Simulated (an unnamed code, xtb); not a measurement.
One start relaxed at several levels (xtb for GFN2-xTB, else the unnamed code in def2-TZVP; the unnamed code runs restricted): [H9Si4]+ (intended: bonds 9 H–Si, 3 Si–Si), every atom displaced at random, sigma 0.10 A.

```xyz
13

Si    -2.0761    -0.1002     1.0752
Si     0.1064    -0.1298    -0.1492
Si     0.4969     1.8627    -1.4909
Si     1.7166    -1.7204     0.3737
H     -3.0399    -0.2495    -0.1084
H     -2.3146     1.3126     1.5548
H     -2.1224    -1.1409     2.0249
H     -0.7952     1.8869    -2.2812
H      1.6082     1.5821    -1.9561
H      0.6798     2.9368    -0.5360
H      2.9999    -1.2366     0.3361
H      1.4003    -2.7532    -0.4646
H      1.3401    -2.2510     1.6217
```
Charge +1, spin multiplicity 1.

Bonds are judged by distance (1.2 times the sum of covalent radii, 1.32 for bridging hydrogen, 1.5 where pieces are held stiffly; atoms across a flat four-ring of two O, N, S or halogen bridges, and doubly bridged s-block atoms, are not joined).

| level | first stationary point | lowering from it (kcal/mol) | final structure | point group | Si–Si bonds (Å) | Si–H bonds (Å) | lowest mode (cm⁻¹) | rough cost (core-s, shared machine) |
|---|---|---|---|---|---|---|---|---|
| GFN2-xTB | very flat minimum (lowest mode 6i cm⁻¹; its symmetry is not resolved) | 0.0 | same bonds | C1 | 2.385 to 2.387 | 1.463 to 1.464 | 6i | - |
| PBE | minimum | 0.0 | same bonds | Cs | 2.360 to 2.362 | 1.488 to 1.501 | 46 | 300 |
| PBE0 | minimum | 0.0 | same bonds | Cs | ___ | ___ | 38 | 700 |

Q: Estimate the withheld PBE0 entries.

A: 
- PBE0, Si–Si bonds (Å): 2.357 to 2.358
- PBE0, Si–H bonds (Å): 1.478 to 1.489
